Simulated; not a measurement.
All-electron atom: Rh2+ in [Kr] 4d7.

Calculated with a radial shooting solver on a logarithmic mesh with Libxc functionals: Dirac Kohn-Sham, BLYP, spin-unpolarised, spherical densities, point nucleus; open shells fill j = l - 1/2 first.

Energy parts (Ry):
part                        energy
total                  -9569.23792
kinetic                 9977.14959
electron-nucleus      -23100.34713
Hartree                 3831.49566
exchange-correlation    -277.53604

Orbitals (lengths in bohr, moments of r in powers of bohr; r(max) is where P^2 peaks):
orbital  occ.  eigenvalue (Ry)   <1/r>   r(max)      <r>      <r^4>  small-component weight
1s1/2       2        -1694.255   47.06  0.02117  0.03262  5.365e-06                2.71e-02
2s1/2       2        -246.8915   10.79   0.1199   0.1416  0.0009676                5.62e-03
2p1/2       2        -228.7274   10.77  0.09292   0.1203  0.0006348                5.64e-03
2p3/2       4        -218.0921   10.17  0.09700   0.1252  0.0007230                5.43e-03
3s1/2       2        -45.36884   3.742   0.3516   0.3906    0.04701                1.55e-03
3p1/2       2        -38.26102   3.646   0.3382   0.3831    0.04732                1.50e-03
3p3/2       4        -36.43166   3.502   0.3479   0.3939    0.05258                1.44e-03
3d3/2       4        -23.84084   3.330   0.2896   0.3684    0.05003                1.33e-03
3d5/2       6        -23.48000   3.293   0.2924   0.3719    0.05175                1.31e-03
4s1/2       2         -7.58769   1.413   0.8805   0.9769      1.764                3.81e-04
4p1/2       2         -5.42041   1.293   0.9258    1.054      2.554                3.28e-04
4p3/2       4         -5.12898   1.248   0.9504    1.084      2.866                3.13e-04
4d3/2       4         -1.90089  0.9288    1.123    1.442      11.85                1.85e-04
4d5/2       3         -1.86819  0.9174    1.134    1.459      12.42                1.81e-04
5s1/2       0         -1.46061  0.4796    2.359    2.677      96.72                5.76e-05
5p1/2       0         -1.04931  0.4002    2.784    3.174      194.3                4.13e-05
5p3/2       0         -1.02135  0.3902    2.858    3.248      212.1                3.98e-05

The highest occupied level is 4d5/2 at -25.418 eV. For comparison, the ionisation energy in NIST's Atomic Spectra Database is 31.060 eV (semi-empirical). In exact Kohn-Sham theory the highest level is minus the ionisation energy, but local and semilocal functionals leave it too shallow, through self-interaction and a potential that decays too fast; potentials with the right tail come closer.

Beside tabulated values, note that spin-unpolarised runs miss the spin-polarisation part of the exchange energy of open shells.

The run behind this needed 0.13 s (wall time) on one thread (processor not recorded).
